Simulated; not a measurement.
A set of 12 reactions (redistribution), with CCSD(T)/CBS values in kJ/mol:

```tsv
reaction	ΔE
`O[SiH2][SiH](O)[SiH3]` + `P[SeH]` → `O[SiH]([SiH3])P` + `O[SiH2][SeH]`	-89.5
`C[Se][SnH3]` + `C[SiH2]C(O)F` → `C[Se]C(O)F` + `C[SiH2][SnH3]`	69.4
`BC([SiH3])BCl` + `C[O][AlH][NH2]` → `B[O][AlH][NH2]` + `CC([SiH3])BCl`	-158.7
`[NH2][Al]([OH])[SiH3]` + `[OH][GeH]1[CH2][O]1` → `[OH][AlH][SiH3]` + `[NH2][Ge]1([OH])[CH2][O]1`	79.6
`[F][In]([F])[Br]` + `CO[SiH2]B(O)F` → `C[O][In]([F])[F]` + `OB(F)[SiH2]Br`	103.3
`[NH2][Al]([OH])[SiH3]` + `C[SiH]1CO[SiH2]1` → `[SiH3][SiH]1CO[SiH2]1` + `[CH3][Al]([NH2])[OH]`	-3.5
`C[CH](C)[Sn][CH](C)C` + `[OH][In]([SH])[Cl]` → `C[CH](C)[Sn][Cl]` + `C[CH](C)[In]([OH])[SH]`	-45.8
`C[O][GeH]` + `[SH][Ga]([Cl])[Cl]` → `[SH][GeH]` + `C[O][Ga]([Cl])[Cl]`	18.4
`[F][In]([F])[Br]` + `CO[SiH](O)O[SiH3]` → `[OH][In]([F])[F]` + `CO[SiH](Br)O[SiH3]`	112.8
`[CH3][Al]([CH3])[OH]` + `[SiH3][CH]1[NH][AlH]1` → `[CH3][AlH][OH]` + `C[N]1[AlH][CH]1[SiH3]`	64.5
`[F][AlH][SeH]` + `C=C(Cl)[SeH]` → `C=[C](Cl)[AlH][F]` + `[SeH][SeH]`	67.0
`CCB(F)F` + `[SiH3]N[SiH2]O[SiH3]` → `FB(F)N[SiH3]` + `CC[SiH2]O[SiH3]`	-22.9
```

Program: an electronic-structure code. Geometries: PBE0-D4/def2-TZVP. ΔE: electronic, gas phase. CCSD(T)/CBS is the MP2 limit (def2-TZVPP, def2-QZVPP) plus CCSD(T) − MP2 in def2-TZVPP, frozen cores. This one scheme is used for every species. DFT in def2-TZVPP. B3LYP here is the variant with VWN-RPA as its local correlation; programs differ in this. Elements past krypton have def2 core potentials. For Br, Ga, Ge, In, Se, Sn outer-core shells are correlated without core-valence functions, which leaves a few kJ/mol of doubt a bond. Scalar relativity is left out up to krypton. Each species was taken in one conformer, which may not be the lowest.

Problem. Give the mean, mean absolute and largest difference (level minus CCSD(T)/CBS, kJ/mol) for: r2SCAN-D4, PBE0-D4, B3LYP-D4, ωB97X-V, ωB97M-V, PBE, r2SCAN, HF/def2-TZVPP, CCSD/def2-TZVPP, HF/def2-QZVPP, MP2/def2-QZVPP, SCS-MP2/def2-QZVPP, HF/CBS(def2), CCSD/CBS(def2). (Best estimate.)

Solution. The calculation gave: 
```tsv
level	mean	mean absolute	largest
r2SCAN-D4	0.0	2.8	-5.9
PBE0-D4	-0.1	3.4	-8.2
B3LYP-D4	-0.5	4.2	-13.1
ωB97X-V	0.3	3.5	-6.3
ωB97M-V	0.7	2.4	-8.0
PBE	-2.1	6.7	-12.6
r2SCAN	0.0	3.0	5.9
HF/def2-TZVPP	3.9	11.4	33.0
CCSD/def2-TZVPP	0.7	3.6	8.1
HF/def2-QZVPP	3.9	11.5	33.3
MP2/def2-QZVPP	-0.6	2.3	8.6
SCS-MP2/def2-QZVPP	-0.4	1.6	-4.0
HF/CBS(def2)	3.9	11.5	33.3
CCSD/CBS(def2)	0.8	1.5	5.0
```

The largest T1 diagnostic in the set is 0.018, for `[OH][In]([F])[F]` (customary mark 0.02).

CCSD(T)/CBS is a level of theory with its own doubt, and the functionals carry their triple-zeta basis error, so these figures describe this set and don't rank the functionals.

Wall times of runs on species here (4 to 21 atoms): PBE0-D4/def2-TZVPP single point (46 runs), 1.2 to 13 s each on 2 to 8 threads, plus one NVIDIA H100 GPU for 6 of the runs; B97M-V/def2-TZVPP single point (31 runs), 2.8 to 21 s each on 2 to 8 threads, plus one NVIDIA H100 GPU for one of the runs; PBE0-D4/def2-TZVP relaxation (46 runs), 8.5 s to 4 min each on 2 to 8 threads, plus one NVIDIA H100 GPU for 6 of the runs; PBE0-D4/def2-TZVP vibrational analysis (29 runs), 17 s to 4.7 min each on 2 to 8 threads. They ran on various AMD EPYC, Arm Neoverse and Intel Xeon processors (where recorded). Some hosts and some GPUs were shared with other jobs. The program was a development build.
